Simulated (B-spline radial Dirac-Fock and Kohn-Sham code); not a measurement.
# What relativity does to the binding energies of Lr⁶⁸⁺

System: lawrencium as Lr⁶⁸⁺ in the configuration 1s2 2s2 2p6 3s2 3p6 3d10 4s2 4p5.

Both columns are ΔSCF binding energies of the configuration average from a radial finite-basis atomic code: non-relativistic Hartree-Fock with a point nucleus, and Dirac-Fock with a finite nucleus and the Coulomb interaction alone, averaged over the two j levels with weights 2j+1.

```tsv
shell	Hartree-Fock (eV)	Dirac-Fock (eV)	shift (eV)	shift (%)
1s	132059.5	158535.7	+26476.17	+20.05
2s	27128.6	34687.5	+7558.92	+27.86
3s	10091.3	12198.1	+2106.85	+20.88
3d	9193.9	9234.5	+40.59	+0.44
4s	5094.6	5867.8	+773.14	+15.18
4p	4938.7	5276.3	+337.65	+6.84
```

Relativity binds 1s, 2s, 3s, 3d, 4s, 4p more strongly, among those listed most of all 2s in relative terms.

Values without a named source are computed, but for edge energies of neutral atoms, which are taken from tables.
